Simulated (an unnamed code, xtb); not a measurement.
**Relaxing a trial structure of C2H3ClF2Si**

The starting geometry of this gas-phase singlet has its atoms placed at random.

```xyz
9

C    -0.2895    0.2005   -1.8557
C     1.1270   -1.6046    1.2572
Cl   -1.2151   -0.2350    1.7127
F     1.6959    1.5183   -0.5062
F    -0.7308   -1.2470    0.5704
Si    1.3197   -0.3433   -0.0534
H    -0.0757    0.4924   -0.1816
H     0.4889   -0.3277   -2.3103
H    -0.2937    1.1387    2.0907
```

Q: Guess where an optimisation with r2SCAN-D4/def2-SVP ends from this start.

A: It loosens into C2H2F2Si + ClH, which stay close as a complex. Contacts that open: Cl3–F5 (1.60 → 3.17 Å), Si6–H7 (1.63 → 2.46 Å). Contacts that close: C1–Si6 (2.48 → 1.75 Å), C1–H7 (1.71 → 1.10 Å), C2–F5 (2.01 → 1.29 Å), Cl3–H9 (1.70 → 1.29 Å), F4–Si6 (1.95 → 1.62 Å).

The energy falls by 15.84 eV over 40 steps:

```tsv
step	E − E(last) (eV)
1	15.835
5	6.229
10	1.670
14	0.306
18	0.039
23	0.007
27	0.002
31	0.001
36	0.000
40	0.000
```

Final geometry (Å):

```xyz
9

C     0.0500    0.4051   -1.1223
C     1.0285   -1.8272    0.3400
Cl   -1.3250    0.4341    2.2313
F     2.8627    0.1747   -0.5509
F     0.0078   -2.1923    1.0478
Si    1.3388   -0.0357   -0.0304
H    -0.9793    0.3874   -0.7474
H     0.1696    0.6363   -2.1878
H    -1.1264    1.6097    1.7436
```

From the same start GFN2-xTB reaches the same bonding as this run.

From so rough a start the end depends on the optimiser's path, so another program may land elsewhere. The end wasn't checked by frequencies. Run with the unnamed code, 56 s on 2 threads of Intel(R) Xeon(R) 6975P-C (Granite Rapids), with other jobs on the host.
